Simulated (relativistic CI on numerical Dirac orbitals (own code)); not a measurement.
# Sensitivity of the levels of Th LIX to α and to the nuclear radius

These numbers are calculated, not measured: Dirac-Coulomb-Breit CI, separate exchange-only KLI orbitals for each configuration, derivatives by finite differences, unscaled Slater integrals, QED left out (own radial code, finite nucleus).

Configuration list (outside the closed core [Ar] 3d10): 4s²4p², 4s4p³, 4s²4p4d, 4p⁴, 4s²4d², 4s²4p4f, 4s4p²4d, 4s²4f². Levels of other configurations are missing.

With x = (α/α₀)² − 1 an excitation energy changes as ω = ω₀ + qx; K = 2q/ω₀ is the relative enhancement. Terms are leading LS components, so labels can repeat. The field-shift factor is F = δν/δ⟨r²⟩ for the transition from the lowest level.

Lowest level 4s²4p² ³P0.

| Level | ω₀ (cm⁻¹) | q (cm⁻¹) | K | F (GHz/fm²) |
| --- | --- | --- | --- | --- |
| 4s²4p² ³P1 | 2177655 | 3.044e+06 | 2.8 | -1270 |
| 4s²4p² ¹D2 | 2223848 | 3.041e+06 | 2.74 | -1270 |
| 4s4p³ ³P°2 | 3346380 | 3.352e+06 | 2 | -11500 |
| 4s4p³ ³D°1 | 3514199 | 3.339e+06 | 1.9 | -11000 |
| 4s²4p4d ³F°2 | 3900483 | 3.144e+06 | 1.61 | -1230 |
| 4s²4p4d ³D°1 | 4122901 | 3.175e+06 | 1.54 | -1840 |
| 4s²4p² ³P2 | 4437198 | 6.091e+06 | 2.75 | -2610 |
| 4s²4p4d ³P°2 | 4470343 | 3.649e+06 | 1.63 | -1390 |
| 4s²4p4d ³F°3 | 4478652 | 3.654e+06 | 1.63 | -1230 |
| 4s²4p² ¹S0 | 4537219 | 6.093e+06 | 2.69 | -2600 |
| 4s4p²4d ³D1 | 5061025 | 3.47e+06 | 1.37 | -11600 |
| 4s4p²4d ³D2 | 5105026 | 3.48e+06 | 1.36 | -11600 |
| 4s4p³ ³D°2 | 5477587 | 6.353e+06 | 2.32 | -12700 |
| 4s4p³ ³D°3 | 5582160 | 6.371e+06 | 2.28 | -12600 |
| 4s4p²4d ³D3 | 5596980 | 3.961e+06 | 1.42 | -11500 |
| 4s4p³ ³P°0 | 5645970 | 6.367e+06 | 2.26 | -12400 |
| 4s4p²4d ³F2 | 5692332 | 3.975e+06 | 1.4 | -11700 |
| 4s4p³ ³P°1 | 5740060 | 6.391e+06 | 2.23 | -12400 |
| 4s4p³ ¹D°2 | 5755435 | 6.361e+06 | 2.21 | -12000 |
| 4s4p³ ³S°1 | 5774769 | 6.373e+06 | 2.21 | -12800 |
| 4s²4p4d ³D°2 | 6277590 | 6.22e+06 | 1.98 | -3380 |
| 4s²4p4d ³F°3 | 6289603 | 6.197e+06 | 1.97 | -2560 |
| 4s²4p4d ³P°0 | 6295416 | 6.215e+06 | 1.97 | -2960 |

At this charge energies of transitions that change n are usually good to better than 1 %, and those within a shell (Δn = 0) to a few per cent.
